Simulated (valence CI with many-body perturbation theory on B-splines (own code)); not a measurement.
# Fm⁴⁹⁺: E2, M1 decay

Calculated by relativistic CI+MBPT: five valence electrons over a frozen Dirac-Fock core [Kr] 4d10, a basis of 7 s, 7 p, 7 d, 7 f, 4 g, 2 h functions for each j, with the one-electron correlation potential Σ1 (screened to all orders), the two-electron term Σ2, the three-electron term Σ3, Breit, model QED; selected single and double excitations, second order for the rest (own B-spline code, finite nucleus).

The last digits are not significant, and no measured levels were compared; by estimate large intervals hold to a few tenths of a per cent, small ones and those within an open d or f shell to about a per cent. Among the levels kept, up to 520 cm⁻¹ of a level comes from second order outside the variational space, and about a tenth of that is noise between levels of different J, which matters for small intervals. Only levels of the ground parity were solved; by the run's estimate the other parity begins above the list, which can be wrong where configurations are misplaced.

Lines 51 to 100 of 120 in falling wavelength, among levels below 57.994 eV, chosen from the decays that carry over 1 % of a level's rate. Wavelengths and rates use the calculated energies. Electric multipoles are in the length gauge, E1 and E2 with the static RPA response of the core. S is in atomic units (e²a₀⁴ for E2 and M2, e²a₀⁶ for E3), for M1 in squared Bohr magnetons. Weak lines are less certain than strong ones. Lines between different terms over intervals too small for the method are left out, as are lines whose strength nearly cancels. Where a level lies close to another of its J and parity, the split of strength between their lines is uncertain.

Levels are named by their leading jj configuration (3d3/2^4 stands for four electrons in 3d with j = 3/2), which in mixed levels can hold well under half, so a name can repeat and another be missing. Letters in brackets count levels of one name in rising energy.

```tsv
λ vac (Å)	Upper	Lower	Type	A (s⁻¹)	S (a.u.)
717.1	(4f5/2^3 4f7/2^2) J=9/2 [c]	(4f5/2^4 4f7/2) J=9/2 [b]	M1	8.34e+02	1.14e-01
697.2	(4f5/2^3 4f7/2^2) J=13/2 [a]	(4f5/2^4 4f7/2) J=11/2 [a]	M1	3.52e+04	6.18e+00
696.0	(4f5/2^3 4f7/2^2) J=7/2 [b]	(4f5/2^4 4f7/2) J=7/2 [b]	M1	1.66e+03	1.66e-01
687.5	(4f5/2^3 4f7/2^2) J=5/2 [c]	(4f5/2^4 4f7/2) J=5/2 [b]	M1	6.66e+03	4.82e-01
683.6	(4f5/2^3 4f7/2^2) J=11/2 [b]	(4f5/2^4 4f7/2) J=9/2 [b]	M1	7.54e+03	1.07e+00
681.3	(4f5/2^4 4f7/2) J=7/2 [a]	(4f5/2^5) J=5/2	M1	1.25e+05	1.17e+01
676.4	(4f5/2^3 4f7/2^2) J=5/2 [b]	(4f5/2^4 4f7/2) J=7/2 [b]	M1	2.20e+04	1.51e+00
666.8	(4f5/2^3 4f7/2^2) J=11/2 [a]	(4f5/2^4 4f7/2) J=9/2 [a]	M1	7.51e+04	9.91e+00
663.9	(4f5/2^3 4f7/2^2) J=7/2 [c]	(4f5/2^4 4f7/2) J=7/2 [b]	M1	1.45e+04	1.26e+00
661.2	(4f5/2^3 4f7/2^2) J=15/2 [a]	(4f5/2^4 4f7/2) J=15/2	M1	9.87e+04	1.69e+01
650.7	(4f5/2^3 4f7/2^2) J=9/2 [b]	(4f5/2^4 4f7/2) J=7/2 [b]	M1	3.07e+04	3.13e+00
628.4	(4f5/2^4 4f7/2) J=5/2 [a]	(4f5/2^5) J=5/2	M1	1.08e+05	5.99e+00
619.9	(4f5/2^3 4f7/2^2) J=11/2 [c]	(4f5/2^4 4f7/2) J=9/2 [b]	M1	2.32e+04	2.46e+00
615.6	(4f5/2^3 4f7/2^2) J=9/2 [c]	(4f5/2^4 4f7/2) J=7/2 [b]	M1	3.97e+04	3.44e+00
614.2	(4f5/2^3 4f7/2^2) J=3/2 [a]	(4f5/2^4 4f7/2) J=1/2	M1	1.00e+05	3.44e+00
600.3	(4f5/2^4 4f7/2) J=3/2 [a]	(4f5/2^5) J=5/2	M1	6.58e+04	2.11e+00
597.6	(4f5/2^3 4f7/2^2) J=5/2 [a]	(4f5/2^4 4f7/2) J=3/2 [a]	M1	7.00e+04	3.32e+00
595.2	(4f5/2^3 4f7/2^2) J=17/2 [a]	(4f5/2^4 4f7/2) J=15/2	M1	8.39e+04	1.18e+01
594.2	(4f5/2^3 4f7/2^2) J=1/2	(4f5/2^4 4f7/2) J=1/2	M1	2.75e+04	4.27e-01
586.7	(4f5/2^3 4f7/2^2) J=9/2 [b]	(4f5/2^4 4f7/2) J=11/2 [a]	M1	1.12e+03	8.40e-02
585.7	(4f5/2^3 4f7/2^2) J=15/2 [b]	(4f5/2^4 4f7/2) J=13/2	M1	5.52e+04	6.58e+00
576.2	(4f5/2^3 4f7/2^2) J=7/2 [b]	(4f5/2^4 4f7/2) J=9/2 [a]	M1	3.40e+04	1.93e+00
572.1	(4f5/2^3 4f7/2^2) J=5/2 [a]	(4f5/2^4 4f7/2) J=5/2 [a]	M1	1.14e+05	4.77e+00
559.6	(4f5/2^3 4f7/2^2) J=3/2 [a]	(4f5/2^4 4f7/2) J=3/2 [a]	M1	5.92e+04	1.54e+00
557.9	(4f5/2^3 4f7/2^2) J=9/2 [c]	(4f5/2^4 4f7/2) J=11/2 [a]	M1	1.40e+04	9.01e-01
555.7	(4f5/2^3 4f7/2^2) J=9/2 [a]	(4f5/2^4 4f7/2) J=7/2 [a]	M1	2.20e+05	1.40e+01
554.2	(4f5/2^3 4f7/2^2) J=11/2 [b]	(4f5/2^4 4f7/2) J=13/2	M1	5.83e+03	4.42e-01
554.0	(4f5/2^3 4f7/2^2) J=7/2 [c]	(4f5/2^4 4f7/2) J=9/2 [a]	M1	3.95e+04	1.99e+00
548.8	(4f5/2^3 4f7/2^2) J=13/2 [b]	(4f5/2^4 4f7/2) J=13/2	M1	1.00e+04	8.61e-01
548.0	(4f5/2^4 4f7/2) J=1/2	(4f5/2^5) J=5/2	E2	9.94e+00	8.77e-04
544.8	(4f5/2^3 4f7/2^2) J=9/2 [b]	(4f5/2^4 4f7/2) J=9/2 [a]	M1	2.24e+04	1.34e+00
542.9	(4f5/2^3 4f7/2^2) J=1/2	(4f5/2^4 4f7/2) J=3/2 [a]	M1	1.52e+05	1.81e+00
541.8	(4f5/2^3 4f7/2^2) J=9/2 [d]	(4f5/2^4 4f7/2) J=7/2 [b]	M1	7.35e+03	4.33e-01
537.4	(4f5/2^3 4f7/2^2) J=11/2 [b]	(4f5/2^4 4f7/2) J=11/2 [a]	M1	2.11e+04	1.46e+00
537.2	(4f5/2^3 4f7/2^2) J=3/2 [a]	(4f5/2^4 4f7/2) J=5/2 [a]	M1	1.41e+04	3.23e-01
536.7	(4f5/2^3 4f7/2^2) J=5/2 [c]	(4f5/2^4 4f7/2) J=7/2 [b]	M1	1.58e+04	5.42e-01
535.9	(4f5/2^3 4f7/2^2) J=13/2 [c]	(4f5/2^4 4f7/2) J=13/2	M1	3.18e+03	2.54e-01
534.4	(4f5/2^3 4f7/2^2) J=5/2 [a]	(4f5/2^4 4f7/2) J=7/2 [a]	M1	8.61e+04	2.92e+00
532.3	(4f5/2^3 4f7/2^2) J=13/2 [b]	(4f5/2^4 4f7/2) J=11/2 [a]	M1	8.95e+03	7.01e-01
525.5	(4f5/2^3 4f7/2^2) J=7/2 [a]	(4f5/2^4 4f7/2) J=5/2 [a]	M1	1.29e+05	5.53e+00
520.2	(4f5/2^3 4f7/2^2) J=13/2 [c]	(4f5/2^4 4f7/2) J=11/2 [a]	M1	2.79e+04	2.04e+00
519.9	(4f5/2^3 4f7/2^2) J=9/2 [c]	(4f5/2^4 4f7/2) J=9/2 [a]	M1	5.68e+03	2.96e-01
502.1	(4f5/2^3 4f7/2^2) J=11/2 [b]	(4f5/2^4 4f7/2) J=9/2 [a]	M1	5.78e+03	3.26e-01
497.3	(4f5/2^3 4f7/2^2) J=11/2 [c]	(4f5/2^4 4f7/2) J=11/2 [a]	M1	1.04e+04	5.66e-01
496.7	(4f5/2^3 4f7/2^2) J=9/2 [d]	(4f5/2^4 4f7/2) J=11/2 [a]	M1	4.90e+04	2.22e+00
493.4	(4f5/2^3 4f7/2^2) J=7/2 [a]	(4f5/2^4 4f7/2) J=7/2 [a]	M1	4.27e+04	1.52e+00
489.8	(4f5/2^3 4f7/2^2) J=17/2 [b]	(4f5/2^4 4f7/2) J=15/2	M1	6.89e+01	5.41e-03
486.0	(4f5/2^3 4f7/2^2) J=13/2 [b]	(4f5/2^4 4f7/2) J=15/2	M1	3.89e+04	2.32e+00
482.8	(4f5/2^3 4f7/2^2) J=5/2 [b]	(4f5/2^4 4f7/2) J=3/2 [a]	M1	3.92e+04	9.82e-01
481.4	(4f5/2^3 4f7/2^2) J=3/2 [b]	(4f5/2^4 4f7/2) J=1/2	M1	1.16e+04	1.92e-01
```

The calculation behind this needed 12 min of wall time on one thread of Intel Xeon Platinum 8259CL (Skylake/Cascade Lake). The host was shared with other jobs.
